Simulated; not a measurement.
The numbers below are computed, except where a source is named.
Bk+, configuration [Rn] 5f7 6d2 7s1 (not the ground configuration). Code: a radial shooting solver on a logarithmic mesh with Libxc functionals. Model: scalar-relativistic Kohn-Sham, BLYP, spin-polarised, spherical densities, finite nucleus; open shells are filled with parallel spins first (spin-orbit coupling, left out, can overturn this in heavy ions); Fermi nuclear charge, rms radius 5.82 fm (estimated from 0.836 A^(1/3) + 0.57 fm).

X-ray form factor f0, the Fourier transform of the density (f0(0) = 96):

| sin(theta)/lambda (1/angstrom) | f0 (electrons) |
|---|---|
| 0.05 | 94.663 |
| 0.1 | 91.203 |
| 0.15 | 86.688 |
| 0.2 | 81.899 |
| 0.25 | 77.209 |
| 0.3 | 72.778 |
| 0.4 | 64.933 |
| 0.5 | 58.436 |
| 0.6 | 53.008 |
| 0.8 | 44.359 |
| 1 | 37.807 |
| 1.25 | 31.541 |
| 1.5 | 26.532 |
| 2 | 19.195 |

The run behind this took 0.49 s on one thread (processor not recorded).
